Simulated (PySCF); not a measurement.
The aim was a calculation of BCl, singlet, geometry from GFN2-xTB with CCSD/def2-SVP (PySCF).

Input for PySCF:
```python
from pyscf import gto, scf, cc

mol = gto.M(
    atom='''
B    -0.000000   -0.000000   -1.220027
Cl    0.000000    0.000000    0.358831
''',
    basis='def2-svp',
    charge=0,
    spin=1,
    verbose=4,
)

mf = scf.RHF(mol)
mf.kernel()

mycc = cc.CCSD(mf)
mycc.kernel()
print('E(CCSD) = %.10f' % mycc.e_tot)
mf.analyze()
```

What the program printed (banner, timings and long lists left out):

```
Traceback (most recent call last):
  File "input.py", line 3, in <module>
  File "site-packages/pyscf/gto/mole.py", line 119, in M
  File "site-packages/pyscf/gto/mole.py", line 2604, in build
  File "site-packages/pyscf/gto/mole.py", line 2392, in nelec
RuntimeError: Electron number 22 and spin 1 are not consistent
Note mol.spin = 2S = Nalpha - Nbeta, not 2S+1
```

Diagnose this run.

spin was given the multiplicity 2S+1, but PySCF reads 2S. The program stops before any SCF cycle: `RuntimeError: Electron number 22 and spin 1 are not consistent`. Mend: spin=0.
```diff
     charge=0,
-    spin=1,
+    spin=0,
 )
```
The mended run converges to -484.18349 Eh.
